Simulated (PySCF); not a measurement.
C6H9BFN.
SMILES with atom numbers: `[BH3-:1][NH2+:2][c:3]1[cH:4][cH:5][cH:6][cH:7][c:8]1[F:9]` (hydrogens: H10, H11, H12 on B1; H13, H14 on N2; H15 on C4; H16 on C5; H17 on C6; H18 on C7)

Structure used (PBE0-D3(BJ)/def2-SVP), in Å, numbered top down from 1:
```
atom  x, y, z in Å
B1    -2.693    0.328   -0.933
N2    -1.710    0.590    0.370
C3    -0.307    0.405    0.131
C4     0.219   -0.843   -0.192
C5     1.580   -0.975   -0.452
C6     2.415    0.142   -0.409
C7     1.896    1.396   -0.097
C8     0.540    1.510    0.168
F9     0.013    2.697    0.482
H10   -2.279    1.074   -1.806
H11   -3.811    0.612   -0.520
H12   -2.566   -0.859   -1.203
H13   -2.031   -0.026    1.118
H14   -1.871    1.548    0.686
H15   -0.453   -1.701   -0.254
H16    1.988   -1.956   -0.703
H17    3.481    0.038   -0.621
H18    2.521    2.290   -0.055
```

Linear response at wB97X-D/def2-SVPD (PySCF, frozen core in the response, non-relativistic).

Static isotropic polarisability: 95.63 au (14.17 Å³), principal values 66.1, 100.1, 120.7 au.

Q: What is the polarisability at 1064 nm and at the sodium D line?

A: 96.68 au at 1064 nm (+1.1 %), 99.21 au at 589.3 nm (+3.7 %). The rise at 589.3 nm is 3.42 times that at 1064 nm; a pure ω² law gives 3.26. The lowest singlet lies at 230 nm, shorter than both wavelengths.

Q: What is the isotropic C6 coefficient between two such molecules, C6 = (3/π)∫α(iω)² dω?

A: 3545 au (Eh·bohr⁶) by a ten-point quadrature over imaginary frequencies, which is 2120 eV·Å⁶ or 204 J·nm⁶/mol.

Q: Which effective excitation energy ω̄ makes London's formula C6 = (3/4)α²ω̄ exact here?

A: ω̄ = 4·C6/(3α²) = 0.517 Eh = 14.1 eV. A one-pole form α(ω) = α/(1 − ω²/ω̄²) fitted to the 1064 nm value gives 11.2 eV.

Q: What molar refraction at the D line follows from R = (4π/3)·N_A·α′, with α′ the polarisability volume?

A: α′ = 14.70 Å³ gives R = 37.08 cm³/mol, for isolated, non-vibrating species.

Q: How anisotropic is the static polarisability, by Δα² = ½[(α1 − α2)² + (α2 − α3)² + (α3 − α1)²]?

A: Δα = 47.8 au, or 0.50 of the isotropic value.

Q: What n − 1 at the D line would an ideal gas of it have at 273.15 K and 1 atm (2.6868 × 10¹⁹ cm⁻³), by n − 1 = 2π·N·α′?

A: 24.82 × 10⁻⁴, a formal value whether or not that pressure can be reached.

Q: What three-body coefficient follows from the one-pole estimate C9 = (3/4)·α·C6?

A: 254000 au. This is an estimate from the two numbers above, not a computed integral.

Q: How many electrons N does the Slater–Kirkwood formula C6 = (3/4)·√N·α^(3/2) need to give this C6?

A: N = (4·C6/3)²/α³ = 25.5; the species has 66 electrons in all.

Q: The lowest 6 singlets have (eV, f): 5.40, 0.015; 6.13, 0.017; 6.72, 0.035; 6.86, 0.163; 7.03, 0.649; 7.11, 0.270. What share of the static polarisability do they carry in the sum over states α = Σ f/ω²?

A: 17.54 au, 18.3 % of α; the largest term, 9.72 au, is that of the state at 7.03 eV. Their oscillator strengths add up to 1.15. Higher states carry the rest.

One conformer stands for the species.

Note: wB97X-D ran without an empirical dispersion term, which enters the total energy and its gradient alone.

Time and hardware: the TDDFT wB97X-D/def2-SVPD run behind this (18 atoms in its input) took 2.7 min of wall time on one thread (processor not recorded).
